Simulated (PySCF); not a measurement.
## Ga(NH2Me)Me3: computed shieldings and shifts

Ga(NH2Me)Me3, C4H14GaN, point group C1.

Geometry (Å), atoms numbered from 1 in this order:
```xyz
20

Ga   -0.1226   -0.2033   -0.7180
N    -0.1339   -0.2583    1.4502
C     0.5106    0.8724    2.1127
H     0.3054   -1.1385    1.7204
H    -1.1130   -0.3341    1.7267
H     0.4708    0.8111    3.2126
H     1.5622    0.9218    1.7990
H     0.0251    1.8032    1.7902
C     1.8482   -0.2184   -1.0293
H     2.0658   -0.3498   -2.1022
H     2.3503   -1.0475   -0.5023
H     2.3324    0.7232   -0.7218
C    -1.1129    1.5036   -1.0101
H    -1.3540    1.6195   -2.0797
H    -0.5369    2.3964   -0.7158
H    -2.0747    1.5269   -0.4698
C    -1.1326   -1.8964   -1.0305
H    -2.1123   -1.9020   -0.5225
H    -0.5763   -2.7911   -0.7044
H    -1.3392   -2.0246   -2.1060
```

GIAO calculations in PySCF on the PBE0-D3(BJ)/def2-SVP structure: isolated species, non-relativistic, equivalent atoms averaged; basis pcSseg-1 (pcSseg-2 on Ga).

(1) Give the isotropic shieldings (ppm) with B3LYP, PBE, PBE0.

(2) And the chemical shifts, against references computed in the same way?

(3) Which part of the shielding of Ga1 depends on the functional?

(4) What couplings does PBE/pcJ-1 (pcSseg-1 on Ga) (spin–dipole term only in couplings to heteroatoms) give?

Answers

(1) 
```tsv
atoms	environment	B3LYP	PBE	PBE0
Ga1	Ga bonded to 3 C, N	1295	1247	1326
N2	nitrogen bonded to C, Ga, 2 H	214.4	212.7	221.8
C3	carbon bonded to N, 3 H	150.3	151.0	156.1
C9/C13/C17	carbon bonded to Ga, 3 H	188.4	189.0	194.0
H6/H7/H8	hydrogen on a carbon bonded to N	28.88	28.70	28.80
H4/H5	hydrogen on a nitrogen bonded to C, Ga	30.19	30.02	30.12
H10/H11/H12/H14/H15/H16/H18/H19/H20	hydrogen on a carbon bonded to Ga	31.89	31.68	31.80
HOMO–LUMO gap (eV)	–	6.61	5.08	7.19
```

(2) 
| atoms | nucleus, reference | B3LYP | PBE | PBE0 |
| --- | --- | --- | --- | --- |
| Ga1 | 71Ga, [Ga(H2O)6]3+ | 504 | 500 | 491 |
| N2 | 15N, NH3 | 49.2 | 52.3 | 43.9 |
| C3 | 13C, TMS | 29.0 | 29.0 | 28.3 |
| C9/C13/C17 | 13C, TMS | -9.2 | -9.0 | -9.6 |
| H6/H7/H8 | 1H, TMS | 2.51 | 2.50 | 2.47 |
| H4/H5 | 1H, TMS | 1.19 | 1.18 | 1.14 |
| H10/H11/H12/H14/H15/H16/H18/H19/H20 | 1H, TMS | -0.51 | -0.48 | -0.53 |

(3) Diamagnetic: B3LYP 2644, PBE 2645, PBE0 2645 ppm; paramagnetic: B3LYP -1349, PBE -1398, PBE0 -1319 ppm. The diamagnetic part, set mainly by inner electrons, hardly moves; the paramagnetic part goes with low-lying magnetically allowed excitations and carries the spread.

(4) 1J(C3,H6) = 130.9, 1J(C9,H10) = 115.5, 1J(N2,H4) = -64.0, 1J(N2,C3) = -3.1, 2J(H10,H11) = -11.9, 2J(H6,H7) = -11.5, 2J(H4,H5) = -9.3, 2J(C9,C13) = 7.3, 3J(H4,H6) = 8.1 Hz (averaged over equivalent pairs; isotopes 13C, 1H, 15N).

Relativistic effects, spin–orbit coupling among them, are left out; they matter for Ga and for the light atoms bonded to it. Experimental scales use liquid or dissolved standards, which lie at an offset from isolated NH3 (liquid NH3: subtract about 20 ppm).

Wall time of the runs with 20 atoms in the input: B3LYP/pcSseg-1 Ga:pcSseg-2 NMR shielding, 33 s; PBE0/pcSseg-1 Ga:pcSseg-2 NMR shielding, 47 s; PBE/pcSseg-1 Ga:pcSseg-2 NMR shielding, 49 s; PBE/pcJ-1 Ga:pcSseg-1 indirect spin-spin coupling, 71 s. They ran on one thread of Arm Neoverse V1. Each time covers all that its run computed. The hosts were shared, so the times are rough.
